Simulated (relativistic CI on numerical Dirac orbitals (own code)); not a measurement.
Method of calculation: Dirac-Coulomb-Breit CI, separate exchange-only KLI orbitals for each configuration, model QED (radiative potential, 1s self-energy scaled to tabulated hydrogen-like ionisation energies), unscaled Slater integrals (own radial code, finite nucleus).

The strongest absorption lines from the ground level of an ion, among the configurations computed and to levels below about 9120 eV (vacuum wavelength in nm, gf): 0.17885 (0.45), 0.20494 (0.069), 0.22301 (1.7), 0.22806 (0.15), 0.27178 (0.48), 0.65297 (0.84), 1.7053 (0.54), 3.3778 (0.015).

Task: Which ion is it?
A. Es⁸¹⁺
B. Es⁸³⁺
C. Es⁷⁹⁺
D. Nh⁹⁵⁺

Result: A. Es⁸¹⁺ has 18 electrons and the ground level 3s²3p⁶ ¹S0; the strongest line goes to 3s²3p⁵4d ¹P°1. The pattern of lines fixes the number of electrons, and along that sequence the line energies rise steadily with the charge (about as its square where n changes within one kind of shell, about linearly where n is kept but much faster in heavy ions where fine structure, which grows about as Z⁴, sets the gap, and irregularly where shells cross), which fixes Z. Configurations outside the model, such as inner-shell arrays, can give stronger lines. At this charge energies of transitions that change n are usually good to better than 1 %, and those within a shell (Δn = 0) to a few per cent.

LS names give the leading component of a level, which can be under half, so a name can repeat, a term be missing and a line seem to break the LS rules.

Timing: the run behind this took 1.1 s (wall time) on one thread of Intel Xeon 6975P-C (Granite Rapids). The host was shared, so the time is rough.
